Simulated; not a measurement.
Problem. Name a neutral molecule of C, Cl, O, Si and H with HOMO energy (B3LYP/def2-TZVPP) between -7.55 and -7.25 eV and size of the dipole moment (PBE/def2-TZVPP) between 1.85 and 2.15 D (PBE0-D4/def2-TZVP geometry).

Solution. `O[SiH](Cl)C1=CC1` (-7.38 eV, 2.07 D); `CO[Si]1(Cl)CO1` (-7.48 eV, 2.13 D). Other molecules can fit too; these were computed, each in one conformer that needn't be the lowest.

B3LYP here is the variant with VWN-RPA as its local correlation; programs differ in this.

Wall time of a run on species here: PBE0-D4/def2-TZVP vibrational analysis, 4.4 min. It ran on 4 threads of Arm Neoverse V1. Shared host; development build.
